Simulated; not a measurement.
Pb, configuration [Xe] 4f14 5d10 6s1 6p2 6d1 (not the ground configuration). Calculated with a radial shooting solver on a logarithmic mesh with Libxc functionals: Dirac Kohn-Sham, PBE, spin-unpolarised, spherical densities, point nucleus; open shells are shared between the two j in proportion to 2j + 1.

Spin-orbit splittings of the eigenvalues, e(l+1/2) - e(l-1/2), with zeta = 2 splitting/(2l+1) and mean radii in bohr:

shell  occ.  splitting (eV)  zeta (eV)  <r> j=l-1/2  <r> j=l+1/2
2p        6            2190       1460      0.05487      0.06380
3p        6           488.6      325.8       0.1644       0.1807
3d       10           104.0      41.58       0.1570       0.1619
4p        6           119.6      79.74       0.3853       0.4198
4d       10           22.32      8.927       0.4246       0.4356
4f       14           5.031      1.437       0.4508       0.4571
5p        6           22.35      14.90       0.9128        1.004
5d       10           2.615      1.046        1.268        1.314
6p        2           1.913      1.276        2.746        3.108
6d        1         0.02923    0.01169        8.287        8.543

The calculation behind this took 0.24 s of wall time on one thread (processor not recorded).
